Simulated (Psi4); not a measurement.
Interaction energy of BCl3 ··· F2 (SMILES ClB(Cl)Cl and FF). Monomers: optimised at B3LYP-D3(BJ) (def2-TZVP), held rigid. Orientation: a higher rigid-body minimum at GFN2-xTB. The monomers approach along the line of their centres of mass (distance R); nothing else relaxes.

Geometry at R = 5.10 Å (first 4 atoms: monomer A):
```
6

Cl    -1.4146    -1.0219     0.0166
B      0.0000     0.0000    -0.0003
Cl    -0.1776     1.7362     0.0038
Cl     1.5922    -0.7143    -0.0201
F      3.6641    -3.5222    -0.1005
F      4.4162    -2.6624     0.7028
```

- PBE/def2-TZVP, counterpoise-corrected (Psi4)
- PBE-D3(BJ)/def2-TZVP, counterpoise-corrected (Psi4)
- B3LYP-D3(BJ)/def2-TZVP, counterpoise-corrected (Psi4)
- SAPT0/jun-cc-pVDZ, frozen core (Psi4)

Interaction energies in kJ/mol; the last columns give the difference from SAPT0:

```json
[
 {"R / Å": "4.54", "PBE/def2-TZVP": "5.40", "PBE-D3(BJ)/def2-TZVP": "3.40", "B3LYP-D3(BJ)/def2-TZVP": "3.96", "SAPT0/jun-cc-pVDZ": "6.19", "PBE/def2-TZVP − SAPT0/jun-cc-pVDZ": "-0.79", "PBE-D3(BJ)/def2-TZVP − SAPT0/jun-cc-pVDZ": "-2.79", "B3LYP-D3(BJ)/def2-TZVP − SAPT0/jun-cc-pVDZ": "-2.24"},
 {"R / Å": "4.68", "PBE/def2-TZVP": "2.36", "PBE-D3(BJ)/def2-TZVP": "0.54", "B3LYP-D3(BJ)/def2-TZVP": "1.14", "SAPT0/jun-cc-pVDZ": "3.12", "PBE/def2-TZVP − SAPT0/jun-cc-pVDZ": "-0.76", "PBE-D3(BJ)/def2-TZVP − SAPT0/jun-cc-pVDZ": "-2.58", "B3LYP-D3(BJ)/def2-TZVP − SAPT0/jun-cc-pVDZ": "-1.98"},
 {"R / Å": "4.86", "PBE/def2-TZVP": "0.40", "PBE-D3(BJ)/def2-TZVP": "-1.20", "B3LYP-D3(BJ)/def2-TZVP": "-0.51", "SAPT0/jun-cc-pVDZ": "1.08", "PBE/def2-TZVP − SAPT0/jun-cc-pVDZ": "-0.68", "PBE-D3(BJ)/def2-TZVP − SAPT0/jun-cc-pVDZ": "-2.28", "B3LYP-D3(BJ)/def2-TZVP − SAPT0/jun-cc-pVDZ": "-1.59"},
 {"R / Å": "5.10", "PBE/def2-TZVP": "-0.53", "PBE-D3(BJ)/def2-TZVP": "-1.83", "B3LYP-D3(BJ)/def2-TZVP": "-1.08", "SAPT0/jun-cc-pVDZ": "-0.02", "PBE/def2-TZVP − SAPT0/jun-cc-pVDZ": "-0.51", "PBE-D3(BJ)/def2-TZVP − SAPT0/jun-cc-pVDZ": "-1.80", "B3LYP-D3(BJ)/def2-TZVP − SAPT0/jun-cc-pVDZ": "-1.05"},
 {"R / Å": "5.30", "PBE/def2-TZVP": "-0.68", "PBE-D3(BJ)/def2-TZVP": "-1.75", "B3LYP-D3(BJ)/def2-TZVP": "-1.01", "SAPT0/jun-cc-pVDZ": "-0.32", "PBE/def2-TZVP − SAPT0/jun-cc-pVDZ": "-0.35", "PBE-D3(BJ)/def2-TZVP − SAPT0/jun-cc-pVDZ": "-1.42", "B3LYP-D3(BJ)/def2-TZVP − SAPT0/jun-cc-pVDZ": "-0.69"},
 {"R / Å": "5.49", "PBE/def2-TZVP": "-0.62", "PBE-D3(BJ)/def2-TZVP": "-1.50", "B3LYP-D3(BJ)/def2-TZVP": "-0.84", "SAPT0/jun-cc-pVDZ": "-0.39", "PBE/def2-TZVP − SAPT0/jun-cc-pVDZ": "-0.23", "PBE-D3(BJ)/def2-TZVP − SAPT0/jun-cc-pVDZ": "-1.10", "B3LYP-D3(BJ)/def2-TZVP − SAPT0/jun-cc-pVDZ": "-0.45"},
 {"R / Å": "5.79", "PBE/def2-TZVP": "-0.43", "PBE-D3(BJ)/def2-TZVP": "-1.06", "B3LYP-D3(BJ)/def2-TZVP": "-0.58", "SAPT0/jun-cc-pVDZ": "-0.36", "PBE/def2-TZVP − SAPT0/jun-cc-pVDZ": "-0.08", "PBE-D3(BJ)/def2-TZVP − SAPT0/jun-cc-pVDZ": "-0.71", "B3LYP-D3(BJ)/def2-TZVP − SAPT0/jun-cc-pVDZ": "-0.23"},
 {"R / Å": "6.07", "PBE/def2-TZVP": "-0.27", "PBE-D3(BJ)/def2-TZVP": "-0.73", "B3LYP-D3(BJ)/def2-TZVP": "-0.42", "SAPT0/jun-cc-pVDZ": "-0.28", "PBE/def2-TZVP − SAPT0/jun-cc-pVDZ": "0.02", "PBE-D3(BJ)/def2-TZVP − SAPT0/jun-cc-pVDZ": "-0.44", "B3LYP-D3(BJ)/def2-TZVP − SAPT0/jun-cc-pVDZ": "-0.14"},
 {"R / Å": "6.59", "PBE/def2-TZVP": "-0.08", "PBE-D3(BJ)/def2-TZVP": "-0.34", "B3LYP-D3(BJ)/def2-TZVP": "-0.26", "SAPT0/jun-cc-pVDZ": "-0.17", "PBE/def2-TZVP − SAPT0/jun-cc-pVDZ": "0.08", "PBE-D3(BJ)/def2-TZVP − SAPT0/jun-cc-pVDZ": "-0.18", "B3LYP-D3(BJ)/def2-TZVP − SAPT0/jun-cc-pVDZ": "-0.10"},
 {"R / Å": "7.31", "PBE/def2-TZVP": "-0.02", "PBE-D3(BJ)/def2-TZVP": "-0.14", "B3LYP-D3(BJ)/def2-TZVP": "-0.15", "SAPT0/jun-cc-pVDZ": "-0.08", "PBE/def2-TZVP − SAPT0/jun-cc-pVDZ": "0.06", "PBE-D3(BJ)/def2-TZVP − SAPT0/jun-cc-pVDZ": "-0.06", "B3LYP-D3(BJ)/def2-TZVP − SAPT0/jun-cc-pVDZ": "-0.07"},
 {"R / Å": "8.28", "PBE/def2-TZVP": "-0.01", "PBE-D3(BJ)/def2-TZVP": "-0.06", "B3LYP-D3(BJ)/def2-TZVP": "-0.06", "SAPT0/jun-cc-pVDZ": "-0.03", "PBE/def2-TZVP − SAPT0/jun-cc-pVDZ": "0.03", "PBE-D3(BJ)/def2-TZVP − SAPT0/jun-cc-pVDZ": "-0.02", "B3LYP-D3(BJ)/def2-TZVP − SAPT0/jun-cc-pVDZ": "-0.03"},
 {"R / Å": "9.62", "PBE/def2-TZVP": "0.00", "PBE-D3(BJ)/def2-TZVP": "-0.02", "B3LYP-D3(BJ)/def2-TZVP": "-0.02", "SAPT0/jun-cc-pVDZ": "-0.01", "PBE/def2-TZVP − SAPT0/jun-cc-pVDZ": "0.01", "PBE-D3(BJ)/def2-TZVP − SAPT0/jun-cc-pVDZ": "-0.01", "B3LYP-D3(BJ)/def2-TZVP − SAPT0/jun-cc-pVDZ": "-0.01"}
]
```

PBE/def2-TZVP is furthest from SAPT0/jun-cc-pVDZ at 4.54 (-0.79 kJ/mol, below); its mean absolute difference over the points is 0.30 kJ/mol.

PBE-D3(BJ)/def2-TZVP is furthest from SAPT0/jun-cc-pVDZ at 4.54 (-2.79 kJ/mol, below); its mean absolute difference over the points is 1.12 kJ/mol.

B3LYP-D3(BJ)/def2-TZVP is furthest from SAPT0/jun-cc-pVDZ at 4.54 (-2.24 kJ/mol, below); its mean absolute difference over the points is 0.71 kJ/mol.
